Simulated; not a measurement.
Reactions of `[CH3][Cd][Cl]`.

Calculated with an electronic-structure code (gas phase, PBE0-D4/def2-TZVP geometries, no zero-point term in ΔE). CCSD(T)/CBS adds triple-zeta CCSD(T) − MP2 to the extrapolated MP2 energy (def2 sets, frozen cores). This one scheme is used for every species. DFT in def2-TZVPP. Elements past krypton have def2 core potentials. For Br, Cd, Ge, Se outer-core shells are correlated without core-valence functions, which leaves a few kJ/mol of doubt a bond. Scalar relativity is left out up to krypton. Each species was taken in one conformer, which may not be the lowest.

| reaction | r2SCAN-D4 (kJ/mol) | HF/CBS(def2) (kJ/mol) |
| --- | --- | --- |
| `[CH3][Cd][Cl]` + `NB(N)N` → `[NH2][Cd][Cl]` + `CB(N)N` | 69 | 75 |
| `[CH3][Cd][Cl]` + `C[O][GeH]([Cl])[S]C` → `C[O][Cd][Cl]` + `C[S][GeH]([CH3])[Cl]` | 52 | 41 |
| `[CH3][Cd][Cl]` + `C=C[SiH](F)N[SiH2]F` → `[CH3][Cd][F]` + `C=C[SiH](F)N[SiH2]Cl` | 117 | 148 |
| `[CH3][Cd][Cl]` + `OC(F)[SeH]` → `[F][Cd][Cl]` + `CC(O)[SeH]` | -34 | -64 |
| `[CH3][Cd][Cl]` + `[F][Al]([SH])[Br]` → `[CH3][Cd][Br]` + `[F][Al]([SH])[Cl]` | -22 | -26 |
| `[CH3][Cd][Cl]` + `F[CH2][GeH2][SH]` → `[CH3][Cd][SH]` + `F[CH2][GeH2][Cl]` | 16 | 19 |
| `[CH3][Cd][Cl]` + `O[SiH2]N[SiH](O)O` → `[CH3][Cd][OH]` + `O[SiH](O)N[SiH2]Cl` | 119 | 152 |
| `[CH3][Cd][Cl]` + `CSC(O)[SiH3]` → `C[S][Cd][Cl]` + `CC(O)[SiH3]` | -80 | -115 |
| `[CH3][Cd][Cl]` + `N[SiH2][SiH2]F` → `[CH3][Cd][NH2]` + `F[SiH2][SiH2]Cl` | 92 | 124 |
| `[CH3][Cd][Cl]` + `BN=CO` → `[OH][Cd][Cl]` + `BN=CC` | 4 | -9 |

Problem. Give the CCSD(T)/CBS values in the same order. (An estimate is asked.)

Solution. The calculation gave: 68, 50, 124, -52, -22, 16, 121, -85, 92, -8 kJ/mol.

Largest T1 diagnostic: 0.016, for `C[O][Cd][Cl]`.

Wall-clock times of runs on species here (3 to 14 atoms): PBE0-D4/def2-TZVPP single point (31 runs), 0.9 to 30 s each on 2 to 4 threads, plus one NVIDIA H100 GPU for 6 of the runs; PBE0-D4/def2-TZVP vibrational analysis (20 runs), 23 s to 5.5 min each on 2 to 4 threads, plus one NVIDIA H100 GPU for 2 of the runs. They ran on various AMD EPYC, Arm Neoverse and Intel Xeon processors (where recorded). Some hosts and some GPUs were shared, and the program was a development build.
